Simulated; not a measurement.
Reaction (redistribution): `C[Si]1([AlH2])BC1` + `Cl[SiH2]Br` → `[AlH2][SiH2]Cl` + `C[Si]1(Br)BC1`

Program: an electronic-structure code. Geometries: PBE0-D4/def2-TZVP. ΔE: electronic, gas phase. CCSD(T)/CBS is the MP2 limit (def2-TZVPP, def2-QZVPP) plus CCSD(T) − MP2 in def2-TZVPP, frozen cores. DFT in def2-TZVPP. B3LYP here is the variant with VWN-RPA as its local correlation; programs differ in this. For Br outer-core shells are correlated without core-valence functions, which leaves a few kJ/mol of doubt a bond. Scalar relativity is left out up to krypton.

(1) Is it downhill or uphill in electronic energy at CCSD(T)/CBS, and by how much? (Estimate.)

(2) What do these levels give: PBE0-D4, B3LYP-D4, B2PLYP, HF/def2-QZVPP, SCS-MP2/def2-QZVPP, CCSD/CBS(def2)? (Best estimate.)

Largest T1 diagnostic among the species: 0.015.

Answers

(1) Computed: Uphill: ΔE = +24.6 kJ/mol.

(2) The calculation gave: PBE0-D4 30.9, B3LYP-D4 21.9, B2PLYP 20.0, HF/def2-QZVPP 9.5, SCS-MP2/def2-QZVPP 19.5, CCSD/CBS(def2) 22.4 kJ/mol.

In def2-TZVPP, CCSD(T) changes the Hartree–Fock value by +14.2 kJ/mol (the triples alone add +2.2 kJ/mol) and MP2 changes it by +14.0 kJ/mol. The D4 term adds +4.1 kJ/mol with B3LYP and +1.9 kJ/mol with PBE0; it sums over pairs of atoms, weighted by their polarisabilities, and B3LYP, whose exchange is more repulsive, gets the larger term.

Wall times of runs on species here (5 to 13 atoms): PBE0-D4/def2-TZVPP single point (4 runs), 2.1 to 4.4 s each; MP2/def2-QZVPP single point (4 runs), 11 to 34 s each; PBE0-D4/def2-TZVP relaxation (4 runs), 13 to 58 s each; CCSD(T)/def2-TZVPP single point (4 runs), 11 s to 3.5 min each. They ran on 2 to 4 threads of Arm Neoverse V1 or Arm Neoverse V2 (where recorded). Some hosts were shared with other jobs. The program was a development build.
